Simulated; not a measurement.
The mean radii <r> (bohr) of the occupied orbitals of an atom or ion are listed with their occupations. Calculated with a radial shooting solver on a logarithmic mesh with Libxc functionals: scalar-relativistic Kohn-Sham, TASK exchange with Perdew-Wang LDA correlation, spin-polarised, spherical densities, finite nucleus; meta-GGA in the generalised Kohn-Sham scheme; Fermi nuclear charge, rms radius of each element as measured or else 0.836 A^(1/3) + 0.57 fm.

| orbital | occ. | <r> |
|---|---|---|
| 1s up | 1 | 0.009468 |
| 1s down | 1 | 0.009468 |
| 2s down | 1 | 0.03980 |
| 2s up | 1 | 0.03980 |
| 2p up | 3 | 0.04060 |
| 2p down | 3 | 0.04060 |
| 3s up | 1 | 0.1042 |
| 3s down | 1 | 0.1042 |
| 3p up | 3 | 0.1145 |
| 3p down | 3 | 0.1145 |
| 3d up | 5 | 0.1060 |
| 3d down | 5 | 0.1060 |
| 4s up | 1 | 0.2222 |
| 4s down | 1 | 0.2222 |
| 4p up | 3 | 0.2511 |
| 4p down | 3 | 0.2511 |
| 4d up | 5 | 0.2596 |
| 4d down | 5 | 0.2596 |
| 4f up | 7 | 0.2459 |
| 4f down | 7 | 0.2459 |
| 5s up | 1 | 0.4380 |
| 5s down | 1 | 0.4380 |
| 5p up | 3 | 0.5093 |
| 5p down | 3 | 0.5093 |
| 5d up | 5 | 0.5729 |
| 5d down | 5 | 0.5728 |
| 6s up | 1 | 0.8854 |
| 6s down | 1 | 0.8856 |
| 5f up | 7 | 0.6729 |
| 5f down | 7 | 0.6729 |
| 6p down | 3 | 1.110 |
| 6p up | 3 | 1.110 |
| 6d up | 5 | 1.556 |
| 6d down | 5 | 1.524 |
| 7s up | 1 | 2.209 |
| 7s down | 1 | 2.090 |
| 7p up | 2 | 3.417 |

Name the element and its charge. Open shells, if any, are filled with parallel spins first.

Answer. Z = 114, flerovium, charge 0: Fl in [Rn] 5f14 6d10 7s2 7p2. The 1s radius gives Z: for a bare nucleus <r> = (2 gamma + 1)/(2Z) with gamma = sqrt(1 - (Z/c)^2), 0.009254 bohr for Z = 114, and screening makes it slightly larger (0.009468 here). The occupations add up to 114, and the charge is Z minus that.

The run behind this took 0.37 s of wall time on one thread of Arm Neoverse V2. The host was shared, so the time is rough.
